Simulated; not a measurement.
Someone proposes this structure and relaxes it. H6OSi3, drawn as O/[SiH]=[SiH]/[SiH3].

```xyz
10

Si     1.5235     0.4047    -0.0389
Si    -0.0927    -0.7812     0.2592
Si    -2.1403     0.0130    -0.1428
O      3.1187    -0.2076     0.2721
H      1.3439     1.7830    -0.5184
H      0.0830    -2.1600     0.7387
H     -2.2396     0.4113    -1.5547
H     -2.3863     1.1817     0.7149
H     -3.1358    -1.0296     0.1469
H      3.9255     0.3848     0.1231
```
Charge 0, spin multiplicity 1.

### Question
What does the optimisation end at, by PBE0/def2-TZVP, restricted?

### Answer
After 10 energy evaluations the energy has fallen by 0.45 eV and the intended bonds are there. The end point (Cs): saddle of order 2, 212i, 91i cm⁻¹. The lowest imaginary mode moves mainly H6, H5. The symmetry of the start probably held the run here.
Pushed off the saddle, the structure relaxes by a further 0.165 eV and now the bonds are those of the previous point (now against before: Si–Si 2.19/2.34 against 2.14/2.31 Å; sorted bond angles differing by up to 20°; O–Si–Si–Si torsions 154° against 180°). The end point (C1): minimum.

Final geometry:
```xyz
10

Si     1.4144     0.3136     0.1291
Si    -0.1414    -1.1117     0.7145
Si    -2.0060    -0.0136    -0.1672
O      2.9962    -0.0176    -0.1290
H      1.2790     1.7650     0.4473
H      0.1378    -2.4071     0.0223
H     -2.2626    -0.2666    -1.6112
H     -1.8150     1.4506     0.0357
H     -3.2325    -0.4112     0.5783
H      3.6303     0.6954    -0.0288
```

Another start of this set ends 0.83 eV lower at this level ([SiH3][Si@H]1O[SiH2]1; C1). Bonds are judged by distance (1.2 times the sum of covalent radii, 1.32 for bridging hydrogen, 1.5 where pieces are held stiffly; atoms across a flat four-ring of two O, N, S or halogen bridges, and doubly bridged s-block atoms, are not joined).
